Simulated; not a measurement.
Values are calculated unless marked as measured or tabulated.
Q: All-electron atom: U71+ in [Ar] 3d3. Level of theory: Dirac Kohn-Sham, PBE, spin-unpolarised, spherical densities, finite nucleus; open shells are shared between the two j in proportion to 2j + 1; Fermi nuclear charge, rms radius 5.8571 fm (a radial shooting solver on a logarithmic mesh with Libxc functionals). Some entries of the table are withheld. Estimate them.

orbital,occ.,eigenvalue (eV),<r^2> (bohr^2),<1/r> (bohr^-1)
1s1/2,2,-121372.3,(1),122.4
2s1/2,2,-27175.11,0.003811,31.16
2p1/2,2,-26475.53,0.002620,31.10
2p3/2,4,-22601.66,0.003748,22.94
3s1/2,2,-10428.84,(2),11.96
3p1/2,2,(3),0.02013,11.87
3p3/2,4,(4),0.02502,9.666
3d3/2,1.2,-8755.184,0.01822,9.526
3d5/2,1.8,-8540.727,0.01948,9.080
4s1/2,0,-5404.816,0.08176,(5)
4p1/2,0,-5281.553,0.07807,6.003
4p3/2,0,-4900.893,0.09106,5.170
4d3/2,0,-4734.775,0.08056,5.085
4d5/2,0,-4650.686,0.08397,4.911
4f5/2,0,(6),0.06288,4.787
4f7/2,0,(7),0.06427,4.718

A: 
(1) 1s1/2 <r^2> (bohr^2): 0.0002620
(2) 3s1/2 <r^2> (bohr^2): 0.02270
(3) 3p1/2 eigenvalue (eV): -10147.26
(4) 3p3/2 eigenvalue (eV): -9145.765
(5) 4s1/2 <1/r> (bohr^-1): 6.057
(6) 4f5/2 eigenvalue (eV): -4495.598
(7) 4f7/2 eigenvalue (eV): -4463.595

Run time: the run behind this took 0.13 s (wall time) on one thread (processor not recorded).
